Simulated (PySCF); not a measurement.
Input of a run (PBE0-D3(BJ)/def2-SVP geometry optimisation, gas phase (PySCF 2.14.0)), started from GFN2-xTB:
```
{"job": {"xc": "PBE0", "basis": "def2-SVP", "d3": "d3bj", "grid": 1, "kind": "geom"}, "charge": 0, "multiplicity": 1}
C      3.720914     2.080666     0.539285
C      2.926342     1.243578     0.210041
C      1.961280     0.274187    -0.167770
C      0.606258     0.497920     0.081275
C     -0.287884    -0.494999    -0.320743
C     -1.739207    -0.388747    -0.121428
C     -2.535250    -1.372472    -0.535831
C     -2.269241     0.842274     0.550019
N      0.167376    -1.604702    -0.915862
C      1.464837    -1.712740    -1.098985
N      2.393301    -0.839813    -0.761138
H      4.424383     2.805446     0.824037
H      0.289233     1.407152     0.563991
H     -2.125132    -2.243939    -1.014508
H     -3.603273    -1.330836    -0.406494
H     -3.351433     0.787137     0.632910
H     -2.012646     1.734302    -0.021041
H     -1.850489     0.944393     1.550894
H      1.810828    -2.619554    -1.580950
```

Output (energies in Eh, forces in Eh/bohr):
```
step   0  E = -456.32968228  max force = 0.014617
step   1  E = -456.33221375  max force = 0.002779
step   2  E = -456.33223179  max force = 0.000512
step   3  E = -456.33223539  max force = 0.000657
step   4  E = -456.33223682  max force = 0.000198
optimisation converged
```

Problem. Summarise the run.

Solution. The energy falls by 6.7 kJ/mol over 5 energy and gradient evaluations, the largest force component goes from 0.0146 to 2.0e-04 Eh/bohr, and the atoms move by 0.027 Å rms after alignment. The bond that changes most is C1–H12 (terminal alkyne carbon to alkyne hydrogen), which lengthens by 0.025 Å. Bonds longer at the end by more than 0.005 Å: 15 of 19; shorter: 0. The energy never rose by more than 1e-6 Eh on the way. The first step brought 99 % of the lowering.

Problem. What are the final bond lengths?

Solution. C1≡C2 1.212 Å, C2–C3 1.435 Å, C3–C4 1.401 Å, C4–C5 1.399 Å, C5–C6 1.482 Å, C6=C7 1.341 Å, C6–C8 1.499 Å, C5–N9 1.341 Å, N9–C10 1.323 Å, C10–N11 1.330 Å, C3–N11 1.337 Å, C1–H12 1.075 Å, C4–H13 1.089 Å, C7–H14 1.092 Å, C7–H15 1.093 Å, C8–H16 1.098 Å, C8–H17 1.102 Å, C8–H18 1.102 Å, C10–H19 1.097 Å. Numbering counts from 1 in the input's order; the species is `n1cnc(C#C)cc1C(=C)C`.

The run used 194 basis functions and 36 SCF cycles in all. On an Arm Neoverse N1 with one thread, shared host, this took 2.7 min.

Not checked by PBE0-D3(BJ)/def2-SVP frequencies. The numbers are those of one conformer.

Conformer computed: `[CH:1]#[C:2][c:3]1[cH:4][c:5]([C:6](=[CH2:7])[CH3:8])[n:9][cH:10][n:11]1`: C4–C5–C6–C7 180°.
